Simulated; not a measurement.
`[SiH3]CC[SiH3]` + `O[SiH2]O[SiH2]S` → `[SiH3]O[SiH2]S` + `O[SiH2]CC[SiH3]`  (redistribution)

Computed with an electronic-structure code on PBE0-D4/def2-TZVP structures; ΔE is electronic, products minus reactants. CCSD(T)/CBS is the MP2 limit (def2-TZVPP, def2-QZVPP) plus CCSD(T) − MP2 in def2-TZVPP, frozen cores. Functionals use def2-TZVPP. B3LYP here is the variant with VWN-RPA as its local correlation; programs differ in this. One conformer a species, not always the lowest.

`[SiH3]CC[SiH3]`:

```xyz
14

Si    1.072    1.662    1.150
C     0.744    0.181    0.041
C    -0.745   -0.176   -0.048
Si   -1.072   -1.665   -1.146
H     0.588    1.379    2.529
H     2.524    1.984    1.211
H     0.341    2.852    0.636
H     1.323   -0.669    0.420
H     1.148    0.398   -0.954
H    -1.322    0.672   -0.433
H    -1.150   -0.387    0.948
H    -0.343   -2.852   -0.620
H    -0.584   -1.394   -2.526
H    -2.524   -1.986   -1.208
```

`O[SiH2]O[SiH2]S`:

Z-matrix (Å, degrees):
```
Si
O 1 1.643
O 1 1.636 2 111.6
H 1 1.475 2 108.1 3 116.7
H 1 1.485 2 107.5 3 -122.1
Si 2 1.629 1 139.3 3 52.1
H 3 0.961 1 116.3 2 -59.0
S 6 2.143 2 112.1 1 -28.4
H 6 1.481 2 110.8 1 87.3
H 6 1.479 2 108.0 1 -149.7
H 8 1.344 6 94.4 2 -73.1
```

`[SiH3]O[SiH2]S`:

Cartesian coordinates in Å:
```
Si -1.176 1.223 -0.386
O 0.184 0.724 0.388
Si 1.295 -0.470 0.352
S 0.500 -2.309 -0.376
H -1.488 2.588 0.101
H -2.305 0.311 -0.076
H -0.957 1.253 -1.855
H 2.380 -0.140 -0.601
H 1.805 -0.633 1.731
H -0.238 -2.548 0.721
```

`O[SiH2]CC[SiH3]`:

Z-matrix (Å, degrees):
```
Si
C 1 1.874
O 1 1.650 2 113.3
H 1 1.494 2 108.1 3 123.1
H 1 1.484 2 109.5 3 -117.3
C 2 1.534 1 116.3 3 -72.9
H 2 1.096 1 107.9 3 52.1
H 2 1.098 1 106.0 3 164.9
H 3 0.959 1 117.3 2 68.0
Si 6 1.878 2 116.1 1 66.9
H 6 1.096 2 110.5 1 -55.9
H 6 1.097 2 110.3 1 -172.3
H 10 1.487 6 110.3 2 172.7
H 10 1.487 6 111.1 2 51.4
H 10 1.494 6 111.3 2 -68.5
```

**Question.** Is it downhill or uphill in electronic energy at CCSD(T)/CBS, and by how much? (An estimate is asked.)

**Answer.** Computed: Uphill: ΔE = +25.4 kJ/mol.

**Question.** What do these levels give: PBE-D4, r2SCAN-D4, PBE0-D4, ωB97M-V, B2PLYP, B3LYP, CCSD(T)/def2-TZVPP, HF/def2-QZVPP, MP2/def2-QZVPP, SCS-MP2/def2-QZVPP, HF/CBS(def2), MP2/CBS(def2)? (Estimate.)

**Answer.** The program gave: PBE-D4 24.8, r2SCAN-D4 25.7, PBE0-D4 25.1, ωB97M-V 24.8, B2PLYP 25.5, B3LYP 25.4, CCSD(T)/def2-TZVPP 25.4, HF/def2-QZVPP 25.9, MP2/def2-QZVPP 25.4, SCS-MP2/def2-QZVPP 24.7, HF/CBS(def2) 25.9, MP2/CBS(def2) 25.4 kJ/mol.

Largest T1 diagnostic among the species: 0.012.

Wall-clock times of runs on species here (10 to 15 atoms): PBE0-D4/def2-TZVPP single point (4 runs), 2.8 to 4.2 s each on 2 to 4 threads, plus one NVIDIA H100 GPU for one of the runs; B97M-V/def2-TZVPP single point (3 runs), 3.5 to 12 s each on 2 to 4 threads, plus one NVIDIA H100 GPU for one of the runs; MP2/def2-QZVPP single point (4 runs), 8.6 to 26 s each on 2 to 4 threads, plus one NVIDIA H100 GPU for one of the runs; PBE0-D4/def2-TZVP vibrational analysis (3 runs), 2.1 to 5.7 min each on 2 to 4 threads, plus one NVIDIA H100 GPU for one of the runs. They ran on various AMD EPYC and Intel Xeon processors (where recorded). Some hosts and some GPUs were shared with other jobs. The program was a development build.
